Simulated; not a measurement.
Isolated molecules relaxed with PBE0-D4/def2-TZVP; ΔE leaves out vibrations. CCSD(T)/CBS is the MP2 limit (def2-TZVPP, def2-QZVPP) plus CCSD(T) − MP2 in def2-TZVPP, frozen cores. This one scheme is used for every species. Functionals use def2-TZVPP. B3LYP here is the variant with VWN-RPA as its local correlation; programs differ in this. HSE06 is defined as in plane-wave codes. Each species was taken in one conformer, which may not be the lowest.

Consider the formal hydrolysis of a C–F bond: `FCOB[SiH3]` + H₂O → `OCOB[SiH3]` + H–F.

| level | ΔE (kcal/mol) | difference from CCSD(T)/CBS |
| --- | --- | --- |
| LDA (SPW92) | -2.0 | -0.5 |
| PBE-D4 | -1.0 | 0.5 |
| revPBE-D4 | -1.6 | -0.1 |
| BLYP-D4 | -0.4 | 1.1 |
| r2SCAN-D4 | -0.3 | 1.2 |
| B97M-V | 0.1 | 1.6 |
| PBE0-D4 | -1.1 | 0.4 |
| B3LYP-D4 | -0.4 | 1.1 |
| r2SCANh-D4 | -0.5 | 1.0 |
| HSE06-D4 | -1.1 | 0.4 |
| CAM-B3LYP-D4 | -0.2 | 1.3 |
| ωB97X-V | -0.4 | 1.1 |
| B2PLYP | -0.4 | 1.1 |
| PBE-QIDH | -1.4 | 0.1 |
| PBE | -0.4 | 1.1 |
| revPBE | 0.2 | 1.7 |
| BLYP | 0.9 | 2.4 |
| r2SCAN | -0.2 | 1.3 |
| PBE0 | -0.6 | 0.9 |
| B3LYP | 0.6 | 2.1 |
| r2SCANh | -0.3 | 1.2 |
| r2SCAN0 | -0.5 | 1.0 |
| HSE06 | -0.6 | 0.9 |
| BHLYP | 0.5 | 2.0 |
| CAM-B3LYP | 0.4 | 1.9 |
| LC-ωPBE | -0.5 | 1.0 |
| RPA@PBE/def2-TZVPP | -1.0 | 0.5 |
| HF/def2-SVP | 0.5 | 2.0 |
| CCSD/def2-SVP | -1.9 | -0.4 |
| CCSD(T)/def2-SVP | -2.2 | -0.7 |
| MP2/def2-TZVPP | -2.3 | -0.8 |
| SCS-MP2/def2-TZVPP | -1.4 | 0.1 |
| CCSD/def2-TZVPP | -1.1 | 0.4 |
| CCSD(T)/def2-TZVPP | -1.5 | 0.0 |
| HF/def2-QZVPP | 1.7 | 3.2 |
| MP2/def2-QZVPP | -2.3 | -0.8 |
| SCS-MP2/def2-QZVPP | -1.4 | 0.1 |
| HF/CBS(def2) | 1.7 | 3.2 |
| MP2/CBS(def2) | -2.3 | -0.8 |
| CCSD/CBS(def2) | -1.1 | 0.4 |
| CCSD(T)/CBS | -1.5 | 0 |

Largest T1 diagnostic among the species: 0.014.

In def2-TZVPP, CCSD(T) changes the Hartree–Fock value by −3.1 kcal/mol (the triples alone add −0.4 kcal/mol) and MP2 changes it by −3.9 kcal/mol. Leaving LDA and LC-ωPBE aside and taking each functional with its dispersion term where it has one, the values spread over 1.6 kcal/mol, from revPBE-D4 to B97M-V. LDA lies −1.5 kcal/mol from PBE without D4.

CCSD(T)/CBS has its own doubt, a few kJ/mol and more with outer-core shells, so smaller differences from it don't rank the levels.

Wall times of runs on species here (2 to 12 atoms): revPBE-D4/def2-TZVPP single point (4 runs), 0.15 to 1.8 s each on 2 to 4 threads; PBE-D4/def2-TZVPP single point (4 runs), 0.2 to 2.2 s each on 2 to 4 threads; B3LYP-D4/def2-TZVPP single point (4 runs), 0.25 to 3.9 s each on 2 to 4 threads; B97M-V/def2-TZVPP single point (4 runs), 0.45 to 8.5 s each on 2 to 4 threads; MP2/def2-QZVPP single point (2 runs), 20 to 24 s each on 4 threads; PBE0-D4/def2-TZVP vibrational analysis (4 runs), 0.8 s to 2.7 min each on 2 to 4 threads. They ran on Arm Neoverse V2 or virtual AMD Turin (where recorded). Some hosts were shared, so the times are rough. The program was a development build.
